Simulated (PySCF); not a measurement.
Isomers of C4H5Cl2F. Method: PBE0-D3(BJ)/def2-SVP geometry optimisation, gas phase in PySCF. One conformer each; no zero-point energy, no entropy. No frequencies were run at this level. Point groups hold within 0.08 Å.

Task: Order them by energy at this level, lowest first, and give relative energies in kcal/mol.
A. `[F:1][CH2:2]/[CH:3]=[CH:4]\[CH:5]([Cl:6])[Cl:7]` with F1–C2–C3–C4 155°, C3–C4–C5–Cl6 54°
B. `[F:1][CH2:2]/[CH:3]=[CH:4]/[CH:5]([Cl:6])[Cl:7]` with F1–C2–C3–C4 0°, C3–C4–C5–Cl6 -119°
C. `[F:1][C@@H:2]1[CH2:3][C@H:4]1[CH:5]([Cl:6])[Cl:7]` with C3–C4–C5–Cl6 -81°

Result: B (0.0), C (1.0), A (3.3).

Neighbours under 2.5 kcal/mol apart (FC/C=C/C(Cl)Cl and F[C@@H]1C[C@H]1C(Cl)Cl; F[C@@H]1C[C@H]1C(Cl)Cl and FC/C=C\C(Cl)Cl) can change places with a better method, another conformer or zero-point energy. FC/C=C/C(Cl)Cl and FC/C=C\C(Cl)Cl are stereoisomers, 3.3 kcal/mol apart in the conformers taken.

| SMILES | E (Eh) | E rel (kcal/mol) | dipole (D) | point group | A, B, C (MHz) |
| --- | --- | --- | --- | --- | --- |
| FC/C=C/C(Cl)Cl | -1174.59123 | 0.0 | 3.22 | Cs | 2641, 831.2, 702.0 |
| F[C@@H]1C[C@H]1C(Cl)Cl | -1174.58966 | 1.0 | 1.97 | C1 | 2551, 1127, 822.7 |
| FC/C=C\C(Cl)Cl | -1174.58590 | 3.3 | 2.27 | C1 | 2215, 1109, 942.9 |

Task: How do the relative energies change in single points at B3LYP/def2-SVPD (no added dispersion term) on the same geometries?

Result: 
```csv
SMILES,PBE0-D3(BJ)/def2-SVP (kcal/mol),B3LYP/def2-SVPD (kcal/mol),shift
FC/C=C/C(Cl)Cl,0.0,0.0,0.0
F[C@@H]1C[C@H]1C(Cl)Cl,1.0,7.0,+6.0
FC/C=C\C(Cl)Cl,3.3,4.7,+1.4
```

Each column counts from its own lowest isomer. The lowest isomer stays, but the order above it changes; the largest shift is 6.0 kcal/mol.

Wall-clock times with 12 atoms in the input: TDDFT B3LYP/def2-SVPD (3 runs), 64 to 72 s each; PBE0-D3(BJ)/def2-SVP geometry optimisation (3 runs), 74 s to 3.8 min each. They ran on one thread (processor not recorded). The times give a sense of scale, and aren't a controlled comparison.
